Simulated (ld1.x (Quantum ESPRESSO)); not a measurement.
PBE PAW dataset for dysprosium, scalar-relativistic all-electron reference.

* Element: dysprosium (Dy)
* Generator: ld1.x (Quantum ESPRESSO) 7.5
* Type: PAW
* Functional: PBE
* Relativity: scalar-relativistic
* Frozen core: [Kr] 4d10
* Valence charge: 20
* Reference configuration: 4f10 5s2 5p6 5d0 6s2 6p0
* Partial waves: 5s (bound): rcut 2.00, rcutus 2.55 bohr; 6s (bound): rcut 2.00, rcutus 2.55 bohr; 5p (bound): rcut 2.60, rcutus 3.20 bohr; 6p (bound, empty): rcut 2.60, rcutus 3.20 bohr; 5d (bound, empty): rcut 3.10, rcutus 3.95 bohr; 5d channel at 1.45 Ry: rcut 3.10, rcutus 3.95 bohr; 4f (bound): rcut 0.90, rcutus 1.25 bohr; 4f channel at 4.8 Ry: rcut 0.90, rcutus 1.25 bohr
* Local potential: all-electron potential smoothed inside 1.85 bohr (lloc = -1)
* Core correction: Bessel-smoothed model core, default radius (core density twice the valence density)
* Augmentation charge: PSQ, inside the norm-conserving radii

Results:

```json
{
  "Configuration tests": "test run stopped at test 5 of 7 (negative rho), 1 before it not solved; not counted: 4f9 5s2 5p6 5d0 6s0 6p0 (solver errors, printed error -3686 eV)",
  "Lowest eigenvalue of the overlap operator": "-0.83 (p channel); it is negative, so in a basis up to 400 Ry S is not positive definite and the file is unfit for use",
  "Density cutoff estimated by the generator": "773 Ry"
}
```

The ghost test of this file was not conclusive. Its overlap operator is not positive definite in a basis up to 400 Ry (lowest eigenvalue p -0.83), so the file is unfit for use: the generalised eigenproblem breaks down once the basis is large enough, and its test numbers describe a broken file.

Generation and tests took about 4.7 s on one core of a shared server CPU.
